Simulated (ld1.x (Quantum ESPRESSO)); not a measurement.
**Scattering properties, ultrasoft potential for zirconium**

| Property | Result |
| --- | --- |
| Element | Zr |
| Generator | ld1.x (Quantum ESPRESSO) 7.5 |
| Type | ultrasoft |
| Functional | PW91 |
| Relativity | fully relativistic |
| Frozen core | [Ar] 3d10 |
| Valence charge | 12 |
| Reference configuration | 4s2 4p6 4d2 5s2 5p0 |
| Partial waves | 4s (bound): rcut 1.55, rcutus 1.90 bohr; 5s (bound): rcut 1.55, rcutus 1.90 bohr; 4p (bound): rcut 1.80, rcutus 2.15 bohr; 5p (bound, empty): rcut 1.80, rcutus 2.15 bohr; 4d (bound): rcut 1.70, rcutus 2.20 bohr; 4d channel at 2.85 Ry: rcut 1.70, rcutus 2.20 bohr |
| Local potential | all-electron potential smoothed inside 1.95 bohr (lloc = -2) |
| Core correction | a·sin(br)/r model core inside 1.90 bohr |
| Augmentation charge | built from norm-conserving waves at rcut, not smoothed further |

Open shells are filled in proportion to 2j + 1 (rel_dist='average').

The phase is arctan(r·u′/u) with u = r·R(r), unwrapped; energies in Ry, scanned from -6 to 5 Ry. A pole is an energy at which the radial function vanishes at the test radius. The pseudo phase is shifted by a multiple of π to meet the all-electron one at the reference energy, and phase errors are pseudo minus all-electron; the curves can meet again beyond the range given. Levels narrower than the energy grid can be missing from the lists of poles.

| channel | radius (bohr) | reference energy (Ry) | poles, all-electron | poles, pseudo | unbroken range about the reference energy with phases within 0.05 rad | phase error 1 Ry above the reference energy (rad) |
| --- | --- | --- | --- | --- | --- | --- |
| s | 2.41 | -0.33 | -3.86, 4.51 | -3.97, -1.96 | not even at the reference energy | +1.078 |
| p1/2 | 2.41 | -0.12 | -2.19 | -2.28, -0.42 | not even at the reference energy | +0.380 |
| p3/2 | 2.41 | -0.11 | -2.02 | -2.12, -0.73 | not even at the reference energy | +0.325 |
| d3/2 | 2.41 | -0.27 | 0.74 | 0.81, 2.37 | not even at the reference energy | +0.012 |
| d5/2 | 2.41 | -0.26 | 0.77 | 0.84, 2.25 | not even at the reference energy | +0.012 |

A Bessel basis up to 400 Ry misses an occupied level by 0.59 Ry, so cutoffs and ghosts were not judged. The potential misses its own reference levels by up to 1.6 eV, so it is not fit for use.

Phases in the p3/2 channel:

| E (Ry) | all-electron | pseudo |
| --- | --- | --- |
| -6.00 | 1.379 | 4.524 |
| -5.74 | 1.372 | 4.518 |
| -5.48 | 1.365 | 4.512 |
| -5.22 | 1.357 | 4.504 |
| -4.96 | 1.348 | 4.496 |
| -4.70 | 1.338 | 4.485 |
| -4.44 | 1.325 | 4.473 |
| -4.18 | 1.309 | 4.457 |
| -3.92 | 1.288 | 4.436 |
| -3.66 | 1.260 | 4.406 |
| -3.40 | 1.218 | 4.358 |
| -3.14 | 1.142 | 4.264 |
| -2.88 | 0.964 | 3.987 |
| -2.62 | 0.179 | 2.564 |
| -2.36 | -1.223 | 1.740 |
| -2.10 | -1.529 | 1.565 |
| -1.84 | -1.637 | 1.489 |
| -1.58 | -1.697 | 1.442 |
| -1.32 | -1.739 | 1.402 |
| -1.06 | -1.774 | 1.345 |
| -0.80 | -1.807 | -0.922 |
| -0.54 | -1.840 | -1.712 |
| -0.28 | -1.877 | -1.758 |
| -0.02 | -1.920 | -1.786 |
| 0.24 | -1.972 | -1.809 |
| 0.50 | -2.040 | -1.832 |
| 0.76 | -2.133 | -1.856 |
| 1.02 | -2.266 | -1.882 |
| 1.28 | -2.470 | -1.911 |
| 1.54 | -2.786 | -1.944 |
| 1.80 | -3.220 | -1.983 |
| 2.06 | -3.654 | -2.030 |
| 2.32 | -3.970 | -2.087 |
| 2.58 | -4.173 | -2.159 |
| 2.84 | -4.306 | -2.252 |
| 3.10 | -4.397 | -2.375 |
| 3.36 | -4.462 | -2.538 |
| 3.62 | -4.512 | -2.754 |
| 3.88 | -4.551 | -3.022 |
| 4.14 | -4.582 | -3.316 |
| 4.40 | -4.609 | -3.591 |
| 4.66 | -4.631 | -3.816 |
| 4.92 | -4.651 | -3.988 |

Time and hardware: the calculation behind this needed 2.9 s of wall time on one thread (processor not recorded).
